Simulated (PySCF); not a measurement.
Compound: C₅H₁₂Si.
Z-matrix (Å and degrees, PBE0-D3(BJ)/def2-SVP geometry), rows numbered from 1:
```
C 
C   1  1.4927
C   2  1.3443  1  127.39
C   3  1.5008  2  121.08  1   179.52
C   3  1.5055  2  123.64  1     1.54
Si  5  1.8938  3  111.49  2    87.57
H   1  1.1037  2  111.11  3   117.70
H   1  1.1028  2  110.96  3  -124.22
H   1  1.0987  2  113.03  3    -3.55
H   2  1.0969  1  115.66  3  -179.64
H   4  1.1035  3  110.90  2   120.34
H   4  1.1037  3  111.16  2  -121.42
H   4  1.0991  3  111.80  2    -0.59
H   5  1.1015  3  112.30  2   -33.39
H   5  1.1027  3  110.55  2  -152.25
H   6  1.4973  5  110.81  3   174.88
H   6  1.4955  5  110.39  3    54.79
H   6  1.4944  5  110.02  3   -64.99
```

Level: PBE0/pcSseg-1 and CAM-B3LYP/def2-SVPD in PySCF, non-relativistic, on one gas-phase PBE0-D3(BJ)/def2-SVP geometry that isn't relaxed in the solvent. The solvent is an IEF-PCM continuum (van der Waals radii × 1.2). Only the electrostatic response of the medium enters.

Gas phase at PBE0/pcSseg-1: HOMO -6.53 eV, LUMO 0.50 eV, dipole 0.60 D.

Problem. What does the continuum do to the energy, the frontier levels and the dipole at PBE0/pcSseg-1 in chloroform and water?

Solution. 
| solvent | ε | E(solvent) − E(gas) (kJ/mol) | polarisation term (kJ/mol) | distortion of the solute (kJ/mol) | HOMO (eV) | LUMO (eV) | dipole (D) |
| --- | --- | --- | --- | --- | --- | --- | --- |
| chloroform | 4.711 | -4.87 | -5.18 | 0.31 | -6.48 | 0.56 | 0.71 |
| water | 78.36 | -7.20 | -7.92 | 0.72 | -6.48 | 0.56 | 0.77 |

The first energy column is the sum of the next two and covers electrostatics alone. From chloroform to water the lowering changes by a factor 1.48, Onsager's factor (ε − 1)/(2ε + 1) by 1.38 and ε itself by 16.6.

Problem. Which IAO charges (PBE0/pcSseg-1) respond most in chloroform (means over atoms taken as equivalent)?

Solution. 
```json
{"atoms": "C2", "environment": "alkene CH carbon", "gas (e)": "-0.173", "solvent (e)": "-0.181", "change": "-0.008"}
{"atoms": "H14/H15", "environment": "methylene hydrogen", "gas (e)": "+0.150", "solvent (e)": "+0.155", "change": "+0.005"}
{"atoms": "C1", "environment": "allylic carbon", "gas (e)": "-0.415", "solvent (e)": "-0.419", "change": "-0.004"}
{"atoms": "C4", "environment": "allylic carbon", "gas (e)": "-0.409", "solvent (e)": "-0.414", "change": "-0.005"}
{"atoms": "Si6", "environment": "SiH3 silicon", "gas (e)": "+0.594", "solvent (e)": "+0.598", "change": "+0.004"}
{"atoms": "H10", "environment": "vinylic hydrogen", "gas (e)": "+0.131", "solvent (e)": "+0.134", "change": "+0.003"}
{"atoms": "C5", "environment": "sp3 carbon bound to silicon", "gas (e)": "-0.537", "solvent (e)": "-0.539", "change": "-0.002"}
{"atoms": "H16/H17/H18", "environment": "Si–H hydrogen", "gas (e)": "-0.118", "solvent (e)": "-0.120", "change": "-0.002"}
```

Gas phase at CAM-B3LYP/def2-SVPD: HOMO -7.80 eV, LUMO 1.14 eV, dipole 0.62 D.

Problem. What does the continuum do to the energy, the frontier levels and the dipole at CAM-B3LYP/def2-SVPD in chloroform?

Solution. 
| solvent | ε | E(solvent) − E(gas) (kJ/mol) | polarisation term (kJ/mol) | distortion of the solute (kJ/mol) | HOMO (eV) | LUMO (eV) | dipole (D) |
| --- | --- | --- | --- | --- | --- | --- | --- |
| chloroform | 4.711 | -4.53 | -4.87 | 0.34 | -7.73 | 1.25 | 0.76 |

Problem. How does the static polarisability (CAM-B3LYP/def2-SVPD, frozen core, with the continuum's full static response) change?

Solution. 
```csv
medium,isotropic (au),principal values (au),⟨r²⟩ of the electrons (bohr²)
gas,91.1,"75.3, 91.1, 106.9",951.1
chloroform,113.8,"95.5, 111.8, 134.1",951.1
```

The isotropic value in chloroform is 1.25 times the gas-phase one; no cavity-field correction is applied. ⟨r²⟩ is taken about the centre of nuclear charge.

Wall time of the runs with 18 atoms in the input: PBE0/pcSseg-1 NMR shielding (3 runs), 22 to 24 s each; TDDFT CAM-B3LYP/def2-SVPD (2 runs), 45 s to 1.7 min each. They ran on one thread of Arm Neoverse V1. This isn't a like-for-like benchmark. The hosts were shared with other jobs.
